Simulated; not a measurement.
Th87+, 3 electrons, occupied as [He] 2s1.

Calculated with a radial shooting solver on a logarithmic mesh with Libxc functionals: non-relativistic Kohn-Sham, TPSS, spin-polarised, spherical densities, point nucleus; open shells are filled with parallel spins first (spin-orbit coupling, left out, can overturn this in heavy ions); meta-GGA in the generalised Kohn-Sham scheme; relativity is left out, which matters for an element this heavy.

Energy parts (eV):
total: -245476.03
kinetic: 245474.46
electron-nucleus: -493428.59
Hartree: 4243.83
exchange-correlation: -1765.73

Orbitals (lengths in bohr, moments of r in powers of bohr):
1s up: occ. 1; eigenvalue (eV) -107672.5; <r^2> 0.0003741
1s down: occ. 1; eigenvalue (eV) -107647.9; <r^2> 0.0003741
2s up: occ. 1; eigenvalue (eV) -26457.31; <r^2> 0.005328

The highest occupied level is 2s up at -26457 eV. For comparison, the ionisation energy in NIST's Atomic Spectra Database is 31123 eV (theoretical). In exact Kohn-Sham theory the highest level is minus the ionisation energy, but local and semilocal functionals leave it too shallow, through self-interaction and a potential that decays too fast; potentials with the right tail come closer. Spin moment in Bohr magnetons: 1. Virial ratio -V/T = 2.00001. The density falls to 0.001 e/bohr^3 at r = 0.25 bohr. The spin density at the nucleus is 28148 e/bohr^3 (1s 75, 2s 28073). Summed over all electrons, <r^2> = 0.006077 bohr^2, which gives a Langevin (diamagnetic) susceptibility term of -0.00481 x 10^-6 cm^3/mol.

Time and hardware: the run behind this took 0.06 s (wall time) on one thread (processor not recorded).
